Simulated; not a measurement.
Consider the ligand exchange at a Ga–Se bond: `[F][Ga]([F])[SeH]` + CH₃OH → `C[O][Ga]([F])[F]` + H₂Se.

Program: an electronic-structure code. Geometries: PBE0-D4/def2-TZVP. ΔE: electronic, gas phase. CBS: MP2 limit from def2 TZ/QZ plus the TZ coupled-cluster correction, frozen cores. This one scheme is used for every species. DFT in def2-TZVPP. HSE06 is defined as in plane-wave codes. For Ga, Se outer-core shells are correlated without core-valence functions, which leaves a few kJ/mol of doubt a bond. Scalar relativity is left out up to krypton. One conformer a species, not always the lowest.

| level | ΔE (kJ/mol) | difference from CCSD(T)/CBS |
| --- | --- | --- |
| revPBE-D4 | 63.2 | 3.7 |
| BLYP-D4 | 57.2 | -2.3 |
| HSE06-D4 | 67.8 | 8.3 |
| BHLYP-D4 | 62.0 | 2.5 |
| CAM-B3LYP-D4 | 55.0 | -4.5 |
| ωB97M-V | 60.5 | 1.0 |
| PBE | 65.8 | 6.3 |
| r2SCANh | 62.5 | 3.0 |
| r2SCAN0 | 64.5 | 5.0 |
| CAM-B3LYP | 55.2 | -4.3 |
| MP2/def2-SVP | 43.1 | -16.4 |
| SCS-MP2/def2-TZVPP | 50.3 | -9.2 |
| CCSD/def2-TZVPP | 52.9 | -6.6 |
| SCS-MP2/def2-QZVPP | 53.0 | -6.5 |
| HF/CBS(def2) | 55.1 | -4.4 |
| CCSD/CBS(def2) | 59.8 | 0.3 |
| CCSD(T)/CBS | 59.5 | 0 |

(1) What do rigid-rotor, harmonic-oscillator terms from PBE0-D4/def2-TZVP frequencies (298.15 K, 1 bar) make of the CCSD(T)/CBS value? (An estimate is asked.)

Largest T1 diagnostic among the species: 0.014.

## Answers

(1) The calculation gave: ΔZPE = -11.2 kJ/mol, ΔH = +49.9 kJ/mol, ΔS = -1 J/(mol·K), ΔG = +50.3 kJ/mol.

Leaving LDA and LC-ωPBE aside and taking each functional with its dispersion term where it has one, the values spread over 12.8 kJ/mol, from CAM-B3LYP-D4 to HSE06-D4. LDA lies −3.4 kJ/mol from PBE without D4. In def2-TZVPP, CCSD(T) changes the Hartree–Fock value by −4.5 kJ/mol (the triples alone add −0.2 kJ/mol) and MP2 changes it by −3.2 kJ/mol. From r2SCAN to r2SCAN0 (25 % exact exchange), in def2-TZVPP and without D4, ΔE moves by +3.5 kJ/mol.

CCSD(T)/CBS has its own doubt, a few kJ/mol and more with outer-core shells, so smaller differences from it don't rank the levels.

Wall-clock times of runs on species here (3 to 8 atoms): revPBE-D4/def2-TZVPP single point (4 runs), 0.45 to 4.7 s each on 2 to 4 threads; CAM-B3LYP-D4/def2-TZVPP single point (4 runs), 0.98 to 9 s each on 2 to 4 threads; CCSD(T)/def2-TZVPP single point (4 runs), 1.4 s to 3.3 min each on 2 to 4 threads, plus one NVIDIA H100 GPU for one of the runs; PBE0-D4/def2-TZVP vibrational analysis (4 runs), 4.5 s to 5.2 min each on 2 to 4 threads. The processor was AMD EPYC 7R13 (where recorded). Some hosts and some GPUs were shared, so the times are rough. The program was a development build.
